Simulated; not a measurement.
Molecular dynamics of MgH12Cl2O6

input.yaml

```yaml
accuracy: low
crystal:
  lattice:
    - [6.838479, 0.0, 0.0]
    - [0.0, 6.838479, 0.0]
    - [0.0, 0.0, 6.838479]
  atoms:
    - { symbol: O, position: [0.08878454, 0.04640019, 0.75971908] }
    - { symbol: H, position: [0.16062736, 0.12555604, 0.65960561] }
    - { symbol: H, position: [-0.00997811, -0.02648758, 0.6847593] }
    - { symbol: O, position: [0.5472926, 0.84548192, 0.39860563] }
    - { symbol: H, position: [0.5446307, 0.97587376, 0.33963384] }
    - { symbol: H, position: [0.6355882, 0.76570181, 0.31704517] }
    - { symbol: O, position: [0.22793301, 0.66229434, 0.25915451] }
    - { symbol: H, position: [0.34190895, 0.73706413, 0.31229533] }
    - { symbol: H, position: [0.23522421, 0.53013789, 0.32253646] }
    - { symbol: O, position: [0.61373047, 0.21030346, 0.89468006] }
    - { symbol: H, position: [0.67896198, 0.31904866, 0.96413435] }
    - { symbol: H, position: [0.57958378, 0.2580442, 0.76434394] }
    - { symbol: O, position: [0.78252236, 0.87772234, 0.95502809] }
    - { symbol: H, position: [0.7280388, 1.01232106, 0.91866032] }
    - { symbol: H, position: [0.67470452, 0.78495177, 0.94586462] }
    - { symbol: O, position: [0.17202161, 0.03600359, 0.14291675] }
    - { symbol: H, position: [0.21608329, 0.12532083, 0.25505922] }
    - { symbol: H, position: [0.18391206, 0.10838396, 0.01956635] }
    - { symbol: Mg, position: [1.01165653, 0.7921038, 1.11895409] }
    - { symbol: Cl, position: [0.80839995, 0.51339655, 0.18488568] }
    - { symbol: Cl, position: [0.32303268, 0.27969447, 0.46877738] }
basis:
  ecutwfc: 420.0
kpoints:
  mp_grid: { grid: [1, 1, 1] }
hamiltonian:
  xc: pbe
  dispersion: d3bj
scf:
  occupations: { method: fermi_dirac, width: 0.02 }
  lower_state_search: "off"
md:
  timestep: 0.75
  n_steps: 300
  ensemble: nvt_langevin
  temperature: 700.0
  initial_velocities: maxwell_boltzmann
  seed: 172541
  friction: 0.02
```

Run as:

```bash
$ dft run input.yaml --threads 1 --pin off --max-ram 3072MiB --backend cpu --events-out ev --progress --plain --runs-dir out
```

It starts from a partly relaxed structure (largest force component 0.62 eV/Å).

Output, in part (step lines):

```
md step     0: t =     0.00 fs  T =   666.7 K  F+E_penalty+E_count = -7686.67077907 eV  E_kin = 1.809640 eV  (8 SCF iters)
[... lines left out ...]
```

The steps, from the saved trajectory:

| time (fs) | T (K) | potential energy less start (eV) |
| --- | --- | --- |
| 0.0 | 667 | 0.000 |
| 7.5 | 489 | 0.652 |
| 15.0 | 308 | 0.906 |
| 22.5 | 475 | 0.746 |
| 30.0 | 404 | 0.864 |
| 37.5 | 536 | 0.723 |
| 45.0 | 430 | 1.025 |
| 52.5 | 467 | 0.966 |
| 60.0 | 480 | 0.648 |
| 67.5 | 489 | 0.897 |
| 75.0 | 616 | 0.881 |
| 82.5 | 648 | 1.034 |
| 90.0 | 611 | 1.120 |
| 97.5 | 526 | 1.405 |
| 105.0 | 564 | 1.366 |
| 112.5 | 520 | 1.555 |
| 120.0 | 554 | 1.412 |
| 127.5 | 667 | 1.450 |
| 135.0 | 923 | 1.050 |
| 142.5 | 804 | 1.032 |
| 150.0 | 809 | 1.085 |
| 157.5 | 752 | 1.342 |
| 165.0 | 912 | 1.203 |
| 172.5 | 630 | 1.683 |
| 180.0 | 787 | 1.384 |
| 187.5 | 744 | 1.335 |
| 195.0 | 880 | 0.908 |
| 202.5 | 787 | 0.701 |
| 210.0 | 501 | 1.268 |
| 217.5 | 591 | 1.205 |
| 225.0 | 634 | 1.109 |

All steps were run. A run of 0.23 ps of so small a system gives no equilibrium averages. Limits of this set-up: coarse k mesh, low accuracy level.

Mean squared displacements from the first frame to the last, about the centre of mass: O 1.13 Å², H 1.42 Å², Mg 0.18 Å², Cl 0.02 Å².

Last frame:

```xyz
21
Lattice="6.8385 0.0000 0.0000 0.0000 6.8385 0.0000 0.0000 0.0000 6.8385" Properties=species:S:1:pos:R:3
O 0.677 -0.729 5.236
H 1.212 0.047 4.838
H -0.048 -0.776 4.494
O 4.998 6.279 3.541
H 4.399 7.055 3.300
H 4.776 5.704 2.767
O 2.046 4.568 0.904
H 2.994 4.499 0.735
H 1.923 3.651 1.354
O 4.283 1.958 5.618
H 4.575 2.580 6.332
H 3.281 1.800 5.782
O 4.798 6.445 6.856
H 4.813 7.475 6.840
H 4.516 6.081 5.974
O 0.337 0.332 1.619
H 1.128 1.032 2.019
H -0.523 0.623 2.042
Mg 7.198 5.542 7.230
Cl 5.796 3.698 1.290
Cl 2.462 1.897 3.140
```

Run time: 6.2 min on 1 thread of Intel(R) Xeon(R) Platinum 8375C CPU @ 2.90GHz (Ice Lake), on a shared host, peak memory 0.45 GiB.
